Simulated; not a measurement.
Basis-set extrapolation for CH6AlBSi (`C[SiH]1[BH][AlH]1`) (PBE0-D4/def2-TZVP geometry, frozen core). Multiplicity 1, RHF reference.

```csv
,def2-TZVPP,def2-QZVPP
HF,-596.835342,-596.853599
MP2 correlation,-0.491345,-0.522395
CCSD(T) correlation,-0.563944,not run
```

Energies in hartree. Use E(X) = E(∞) + A·exp(−7.88·√X) for Hartree–Fock and E(X) = E(∞) + B·X^(−2.97) for correlation, with X = 3 and 4, and add CCSD(T) minus MP2 of the smaller set to the MP2 limit.

Task: What is the CCSD(T) energy at the basis-set limit?

Result: HF limit: -596.853599 + (-0.018257) × 0.13774 = -596.85611. MP2 limit: -0.522395 + (-0.031050) × 0.74074 = -0.54539. Higher-order term: -0.563944 − (-0.491345) = -0.07260. Total: -597.47410 hartree, 2.04 eV below CCSD(T)/def2-TZVPP.

Wall times of runs on this molecule (10 atoms): PBE0-D4/def2-TZVPP single point, 4.9 s; PBE0-D4/def2-TZVP vibrational analysis, 3 min. They ran on 2 threads of Arm Neoverse V1. The hosts were shared with other jobs. The program was a development build.
